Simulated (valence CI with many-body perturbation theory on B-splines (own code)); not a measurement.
Energy levels of Rg²⁹⁺

Level of theory: relativistic CI+MBPT: four valence electrons over a frozen Dirac-Fock core [Xe] 4f14 5d10, radial functions for each j: 8 s, 8 p, 9 d, 9 f, 6 g, 3 h, 2 i, with the one-electron correlation potential Σ1, the two-electron term Σ2, the three-electron term Σ3, Breit, model QED; selected CI, second order for the rest, scaled by the run's own slope (own B-spline code, finite nucleus).

No measured spectrum was set against this ion. As an estimate, large intervals hold to a few tenths of a per cent, small ones and those within an open d or f shell to about a per cent. Core correlation moves these levels by up to 21000 cm⁻¹, and in measured spectra 5 to 20 % of such shifts remained as error; rates that hang on mixing are uncertain with them. The start configuration was taken from a lighter ion of the sequence.

Levels 1 to 45 of 67, with energies above the lowest level, (5f5/2^4) J=4. "Leading %" is the weight of the configuration and term that name the level; weights of strongly mixed levels are sums over their largest components and can fall short. In the jj column 3d3/2^4 stands for four electrons in 3d with j = 3/2. Lifetimes count E1, E2, E3, M1 and M2 decay at the calculated energies, and are blank where another channel may lead or the interval is too uncertain; long ones can be off by a factor of two.

```
No.  Configuration  Term  J  E (eV)  Leading %  Lifetime               Leading jj  Second component
  1            5f⁴    ⁵I  4   0.000         44                     5f5/2^4 (92 %)       37 % 5f⁴ ³H
  2            5f⁴    ³F  2   2.480         37     118 s           5f5/2^4 (97 %)       17 % 5f⁴ ³D
  3          5f³6s   ⁵I°  4   4.745         67   1.08 ms        5f5/2^3 6s (94 %)    28 % 5f³6s ³H°
  4            5f⁴    ⁵I  5   6.194         72    206 μs     5f5/2^3 5f7/2 (94 %)       23 % 5f⁴ ³H
  5          5f³6s   ⁵I°  5   6.257         35   2.35 ms        5f5/2^3 6s (93 %)    24 % 5f³6s ³I°
  6            5f⁴    ³P  0   7.667         56    643 ms           5f5/2^4 (94 %)       32 % 5f⁴ ⁵D
  7            5f⁴    ⁵I  4   7.764         32    240 μs     5f5/2^3 5f7/2 (90 %)       21 % 5f⁴ ³G
  8            5f⁴    ⁵F  1   8.155         62    487 μs     5f5/2^3 5f7/2 (98 %)       32 % 5f⁴ ³D
  9          5f³6s   ⁵F°  1   8.334         44   27.5 μs        5f5/2^3 6s (93 %)    41 % 5f³6s ³D°
 10            5f⁴    ³K  6   8.474         39   6.04 ms     5f5/2^3 5f7/2 (87 %)       37 % 5f⁴ ⁵I
 11          5f³6s   ³D°  2   8.966         29   28.0 μs        5f5/2^3 6s (94 %)    24 % 5f³6s ⁵F°
 12            5f⁴    ³G  3   8.979         42    583 μs     5f5/2^3 5f7/2 (98 %)       29 % 5f⁴ ⁵F
 13            5f⁴    ³K  7   9.060         36    557 ms     5f5/2^3 5f7/2 (93 %)       35 % 5f⁴ ³L
 14            5f⁴    ⁵G  2   9.089         41    478 μs     5f5/2^3 5f7/2 (97 %)       15 % 5f⁴ ³D
 15            5f⁴    ⁵G  3   9.350         42    201 μs     5f5/2^3 5f7/2 (98 %)       28 % 5f⁴ ³F
 16            5f⁴    ³M  8   9.445         32    3.71 s     5f5/2^3 5f7/2 (96 %)       25 % 5f⁴ ¹L
 17            5f⁴    ³P  2  10.042         30   1.13 ms     5f5/2^3 5f7/2 (93 %)       24 % 5f⁴ ⁵S
 18          5f³6s   ⁵G°  2  10.307         54    253 μs        5f5/2^3 6s (91 %)    30 % 5f³6s ³F°
 19            5f⁴    ³G  5  11.043         25    594 μs     5f5/2^3 5f7/2 (92 %)       22 % 5f⁴ ³I
 20          5f³6s   ⁵G°  3  11.221         27   38.2 μs        5f5/2^3 6s (90 %)    22 % 5f³6s ³F°
 21            5f⁴    ³F  4  12.331         25   1.51 ms     5f5/2^3 5f7/2 (87 %)       20 % 5f⁴ ¹G
 22          5f³6s   ⁵I°  6  12.472         73    206 μs  5f5/2^2 5f7/2 6s (94 %)    13 % 5f³6s ³I°
 23          5f³6s   ⁵I°  5  12.776         55    133 μs  5f5/2^2 5f7/2 6s (91 %)    18 % 5f³6s ³I°
 24            5f⁴    ⁵D  1  13.350         64    268 μs     5f5/2^3 5f7/2 (96 %)       35 % 5f⁴ ³P
 25            5f⁴    ⁵I  6  13.983         53    107 μs   5f5/2^2 5f7/2^2 (88 %)       31 % 5f⁴ ³K
 26            5f⁴    ⁵G  4  14.169         25    369 μs     5f5/2^3 5f7/2 (75 %)       17 % 5f⁴ ³H
 27          5f³6s   ³G°  4  14.249         33   50.3 μs  5f5/2^2 5f7/2 6s (94 %)    20 % 5f³6s ⁵I°
 28          5f³6s   ⁵F°  2  14.690         41   86.0 μs  5f5/2^2 5f7/2 6s (96 %)    28 % 5f³6s ⁵S°
 29          5f³6s   ⁵F°  3  14.801         50   18.9 μs  5f5/2^2 5f7/2 6s (97 %)    21 % 5f³6s ⁵G°
 30            5f⁴    ³H  6  14.865         32    292 μs     5f5/2^3 5f7/2 (86 %)       23 % 5f⁴ ³K
 31          5f³6s   ³I°  5  14.965         42   46.9 μs  5f5/2^2 5f7/2 6s (99 %)    27 % 5f³6s ³G°
 32            5f⁴    ⁵I  7  15.189         52    198 μs   5f5/2^2 5f7/2^2 (88 %)       36 % 5f⁴ ³L
 33         5f²6s²    ³H  4  15.270         55   36.7 μs      5f5/2^2 6s^2 (68 %)    12 % 5f²6s² ¹G
 34            5f⁴    ⁵G  5  15.328         26    237 μs     5f5/2^3 5f7/2 (64 %)       25 % 5f⁴ ³G
 35          5f³6s   ⁵I°  7  15.343         45    386 μs  5f5/2^2 5f7/2 6s (84 %)    35 % 5f³6s ³K°
 36            5f⁴    ⁵D  2  15.435         40    174 μs     5f5/2^3 5f7/2 (62 %)       13 % 5f⁴ ³F
 37            5f⁴    ⁵D  3  15.529         28    303 μs     5f5/2^3 5f7/2 (70 %)       22 % 5f⁴ ³F
 38            5f⁴    ³M  8  15.868         39    234 μs   5f5/2^2 5f7/2^2 (92 %)       32 % 5f⁴ ⁵I
 39          5f³6s   ⁵F°  1  16.077         33   17.9 μs  5f5/2^2 5f7/2 6s (94 %)    20 % 5f³6s ⁵D°
 40          5f³6s   ³K°  6  16.151         59    190 μs  5f5/2^2 5f7/2 6s (97 %)    32 % 5f³6s ³I°
 41            5f⁴    ⁵F  2  16.284         48   32.5 μs   5f5/2^2 5f7/2^2 (86 %)       25 % 5f⁴ ¹D
 42          5f³6s   ⁵F°  4  16.300         34   5.58 μs  5f5/2^2 5f7/2 6s (91 %)    28 % 5f³6s ¹G°
 43            5f⁴    ³H  4  16.302         22    126 μs   5f5/2^2 5f7/2^2 (70 %)    21 % 5f²6s² ³H
 44          5f³6s   ³F°  2  16.331         27   11.0 μs  5f5/2^2 5f7/2 6s (92 %)    22 % 5f³6s ⁵S°
 45            5f⁴    ³I  5  16.353         21    102 μs   5f5/2^2 5f7/2^2 (87 %)       16 % 5f⁴ ³G
```

Where two levels of one J and parity lie close, their mixing, g and order are uncertain.

The ionisation energy to 5f³ ⁴I°9/2 of the next ion comes out as 788.94 eV. All 67 levels together are meant to be complete up to 18.841 eV.

The run behind this took 7.8 min of wall time on one thread of Intel Xeon at 2.3 GHz. The host was shared with other jobs, which can slow a run.
